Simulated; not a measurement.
Reactions of CH₆BFSn, SMILES `C[B](F)[SnH3]`.

Gas-phase electronic energies from the program, PBE0-D4/def2-TZVP geometries. CCSD(T)/CBS adds triple-zeta CCSD(T) − MP2 to the extrapolated MP2 energy (def2 sets, frozen cores). This one scheme is used for every species. Functionals use def2-TZVPP. def2 core potentials past Kr. For Ge, Sn outer-core shells are correlated without core-valence functions, which leaves a few kJ/mol of doubt a bond. Scalar relativity is left out up to krypton. Each species was taken in one conformer, which may not be the lowest.

```csv
reaction,CCSD(T)/CBS(def2) (kcal/mol)
`C[B](F)[SnH3]` + `CCO` → `CCOB(C)F` + `[SnH4]`,-38.8
`C[B](F)[SnH3]` → `[BH2][SnH2][CH2]F`,?
`C[B](F)[SnH3]` + SiH₄ → `C[B]([SiH3])[SnH3]` + H–F,36.5
`C[B](F)[SnH3]` + `CC[SiH2]C` → `CCB(C)F` + `C[SiH2][SnH3]`,?
`C[B](F)[SnH3]` → `B[CH2][SnH2][F]`,15.1
`C[B](F)[SnH3]` + H–F → `CB(F)F` + `[SnH4]`,-39.8
`C[B](F)[SnH3]` + `CC(=O)O` → `CB(F)OC(C)=O` + `[SnH4]`,-29.2
`C[B](F)[SnH3]` + `B[N](C)[GeH3]` → `BN(C)B(C)F` + `[GeH3][SnH3]`,-36.7
`C[B](F)[SnH3]` + `CCS` → `CC[S][SnH3]` + `CBF`,?
`C[B](F)[SnH3]` + `O[SiH2][AlH2]` → `CB(F)[SiH2][AlH2]` + `[OH][SnH3]`,14.3
```

**Question.** Fill in the missing values. (Best estimate.)

**Answer.** The calculation gave: `C[B](F)[SnH3]` → `[BH2][SnH2][CH2]F`: +68.6 kcal/mol; `C[B](F)[SnH3]` + `CC[SiH2]C` → `CCB(C)F` + `C[SiH2][SnH3]`: -12.8 kcal/mol; `C[B](F)[SnH3]` + `CCS` → `CC[S][SnH3]` + `CBF`: -17.3 kcal/mol.

Largest T1 diagnostic: 0.015, for `CC(=O)O`.

Wall times of runs on species here (2 to 14 atoms): PBE0-D4/def2-TZVPP single point (24 runs), 0.15 to 4.4 s each on 2 to 4 threads, plus one NVIDIA H100 GPU for 2 of the runs; PBE0-D4/def2-TZVP vibrational analysis (16 runs), 1.2 s to 4.3 min each on 2 to 4 threads, plus one NVIDIA H100 GPU for one of the runs. They ran on various AMD EPYC, Arm Neoverse and Intel Xeon processors (where recorded). Some hosts and some GPUs were shared, and the program was a development build.
